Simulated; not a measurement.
Rn54+, configuration [Ar] 3d10 4s2 4p2.

Method: non-relativistic Kohn-Sham, LB94 model potential, spin-polarised, spherical densities, point nucleus; open shells are filled with parallel spins first (spin-orbit coupling, left out, can overturn this in heavy ions); relativity is left out, which matters for an element this heavy; computed with a radial shooting solver on a logarithmic mesh with Libxc functionals.

Energy parts (Ry):
part                   energy
kinetic            39270.5620
electron-nucleus  -84963.7552
Hartree             7004.3306
(The LB94 potential has no energy functional, so no total or exchange-correlation energy is given.)

Orbitals (lengths in bohr, moments of r in powers of bohr; r(max) is where P^2 peaks):
orbital,occ.,eigenvalue (Ry),<r^2>,r(max),<1/r>,<r^4>
1s up,1,-6652.369,0.0004127,0.01168,85.49,4.287e-07
1s down,1,-6652.364,0.0004127,0.01168,85.49,4.287e-07
2s up,1,-1317.315,0.006342,0.06321,20.25,0.00006714
2s down,1,-1317.224,0.006343,0.06322,20.25,0.00006714
2p up,3,-1280.275,0.004661,0.04895,20.30,0.00004170
2p down,3,-1280.110,0.004662,0.04895,20.30,0.00004171
3s down,1,-476.7772,0.03721,0.1701,8.075,0.002022
3s up,1,-476.7674,0.03717,0.1701,8.082,0.002017
3p up,3,-459.3579,0.03388,0.1594,8.045,0.001744
3p down,3,-459.3294,0.03392,0.1595,8.039,0.001748
3d up,5,-427.4840,0.02559,0.1241,7.973,0.001103
3d down,5,-427.4375,0.02562,0.1241,7.970,0.001106
4s up,1,-240.7732,0.1361,0.3475,4.160,0.02538
4s down,1,-240.4316,0.1356,0.3468,4.178,0.02520
4p up,2,-233.0306,0.1327,0.3414,4.122,0.02452
4p down,0,-232.7382,0.1321,0.3406,4.141,0.02432

The highest occupied level is 4p up at -3170.5 eV. The electron density at the nucleus is 4.592e+05 e/bohr^3. Summed over all electrons, <r^2> = 1.113 bohr^2, which gives a Langevin (diamagnetic) susceptibility term of -0.881 x 10^-6 cm^3/mol. The spin density at the nucleus is -8.00 e/bohr^3 (1s -5.36, 2s 5.60, 3s 10.54, 4s -18.78). For comparison, the ionisation energy in NIST's Atomic Spectra Database is 3433 eV (theoretical). In exact Kohn-Sham theory the highest level is minus the ionisation energy, but local and semilocal functionals leave it too shallow, through self-interaction and a potential that decays too fast; potentials with the right tail come closer.

The calculation behind this needed 0.15 s on one thread (processor not recorded).
